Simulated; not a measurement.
Ideal-gas functions of `[BH]1N[SiH2][Zn]1` at 298.15 K and 1 bar, from a frequency run at PBE0-D4/def2-TZVP.

Molar mass 122.33 g/mol, point group Cs (symmetry number 1), electronic degeneracy 1, moments of inertia 81.608, 153.455, 229.42 u Å². Harmonic wavenumbers (cm⁻¹, unscaled): 208, 258, 333, 372, 530, 541, 624, 696, 710, 826, 932, 961, 1146, 1299, 2153, 2160, 2640, 3502.

Use S(trans) = R[1.5 ln M + 2.5 ln T − 1.1517]; rotational temperatures θ = 24.2544 K / I; S(rot) = R[ln(√π/σ · √(T³/θAθBθC)) + 1.5]; for each mode x = 1.438777 ν̃/T, S = R[x/(eˣ − 1) − ln(1 − e⁻ˣ)] and H = RT x/(eˣ − 1); 1 cm⁻¹ = 0.0119627 kJ/mol; R = 8.31446 J/(mol·K).

Q: By hand: the entropy, in J/(mol·K).

A: Translation 168.8. Rotation: θ = 0.2972, 0.1581, 0.1057 K, giving 110.3. Vibration, mode by mode: 8.62, 7.01, 5.21, 4.48, 2.46, 2.36, 1.72, 1.30, 1.23, 0.78, 0.51, 0.46, 0.22, 0.11, 0.00, 0.00, 0.00, 0.00, in all 36.5. Electronic 0.0. Sum 315.6 J/(mol·K).

Q: By hand: H − E and G − E in kJ/mol, counted from the electronic energy.

A: Zero-point energy ½ × 19891 × 0.0119627 = 119.0; thermal vibration 7.1; translation, rotation and pV give 4 RT = 9.9. H − E = 136.0 kJ/mol, and G − E = 136.0 − 298.15 × 315.6/1000 = 41.9 kJ/mol.

Vibration gives 12 % of the entropy.

Wall-clock times of runs on this molecule (8 atoms): PBE0-D4/def2-TZVP relaxation, 19 s; PBE0-D4/def2-TZVP vibrational analysis, 80 s. They ran on 4 threads of Arm Neoverse V2. The hosts were shared, so the times are rough. The program was a development build.
